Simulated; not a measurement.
Program: an electronic-structure code.

The input (input.yaml):

```yaml
crystal:
  periodic: [false, false, false]
  atoms:
    - { symbol: Si, position_ang: [0.000461, 0.0, -0.014311] }
    - { symbol: H, position_ang: [0.000166, 0.0, 1.459735] }
    - { symbol: Cl, position_ang: [1.936347, 0.0, -0.704212] }
    - { symbol: Cl, position_ang: [-0.967387, 1.6764, -0.704556] }
    - { symbol: Cl, position_ang: [-0.967387, -1.6764, -0.704556] }
basis:
  gaussian: { orbitals: def2-SVP }
hamiltonian:
  xc: b3lyp
  dispersion: d4
md:
  timestep: 3.0
  n_steps: 25
  ensemble: nve
  temperature: 100.0
  initial_velocities: maxwell_boltzmann
  seed: 136173
  dt: 0.5
```

Command:

```bash
$ dft run input.yaml --threads 2 --pin off --max-ram 3072MiB --backend cpu --events-out ev --progress --plain --runs-dir out
```

Question: Does this input run?

Answer: The program refused the input.

```
Error: YAML parse error: error: line 21 column 3: unknown field `dt`, expected one of timestep, n_steps, ensemble, temperature, temperature_schedule, friction, pressure, stress_2d, fix_cell, beads, quantum_up_to, nose_hoover, initial_velocities, initial_site_velocities, seed, constraints, density_extrapolation, masses
  --> <input>:21:3
   |
19 |   initial_velocities: maxwell_boltzmann
20 |   seed: 136173
21 |   dt: 0.5
   |   ^ unknown field `dt`, expected one of timestep, n_steps, ensemble, temperature, temperature_schedule, friction, pressure, stress_2d, fix_cell, beads, quantum_up_to, nose_hoover, initial_velocities, initial_site_velocities, seed, constraints, density_extrapolation, masses
```

The B3LYP-D4/def2-SVP dynamics run behind this (5 atoms in its input) lasted 0.02 s of wall time on 2 threads of Intel Xeon 6975P-C (Granite Rapids). The host was shared, and the program was a development build.
